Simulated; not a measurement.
Values are calculated unless marked as measured or tabulated.
Task: Ds, 110 electrons, occupied as [Rn] 5f14 6d9 7s1 (a chosen configuration; the ground configuration is not known). Level of theory: Dirac Kohn-Sham, PBE, spin-unpolarised, spherical densities, point nucleus; open shells are shared between the two j in proportion to 2j + 1 (a radial shooting solver on a logarithmic mesh with Libxc functionals). Some entries of the table are withheld. Estimate them.

orbital,occ.,eigenvalue (eV),<1/r> (bohr^-1)
1s1/2,2,-183488.4,182.8
2s1/2,2,-36951.24,48.51
2p1/2,2,-35762.42,48.11
2p3/2,4,-25929.11,28.13
3s1/2,2,-9834.597,16.96
3p1/2,2,-9309.157,(1)
3p3/2,4,-6940.322,(2)
3d3/2,4,-6198.718,11.33
3d5/2,6,-5787.121,10.53
4s1/2,2,-2772.165,(3)
4p1/2,2,-2526.810,7.038
4p3/2,4,-1857.116,5.229
4d3/2,4,-1498.635,5.061
4d5/2,6,-1389.060,4.773
4f5/2,6,(4),4.556
4f7/2,8,(5),4.448
5s1/2,2,-699.8127,3.298
5p1/2,2,-593.6361,3.171
5p3/2,4,-405.1844,2.471
5d3/2,4,-257.1259,2.264
5d5/2,6,-230.3405,2.145
6s1/2,2,-118.3487,1.440
6p1/2,2,-81.9734,1.315
5f5/2,6,-57.7892,1.750
5f7/2,8,-52.4395,1.704
6p3/2,4,-45.2667,1.009
7s1/2,1,-8.1653,0.4861
6d3/2,3.6,-7.2726,(6)
6d5/2,5.4,-4.8697,(7)
7p1/2,0,-2.3218,0.3508

Result: 
(1) 3p1/2 <1/r> (bohr^-1): 16.76
(2) 3p3/2 <1/r> (bohr^-1): 11.43
(3) 4s1/2 <1/r> (bohr^-1): 7.187
(4) 4f5/2 eigenvalue (eV): -918.0247
(5) 4f7/2 eigenvalue (eV): -886.0487
(6) 6d3/2 <1/r> (bohr^-1): 0.7115
(7) 6d5/2 <1/r> (bohr^-1): 0.6452

Timing: the run behind this took 0.34 s of wall time on one thread (processor not recorded).
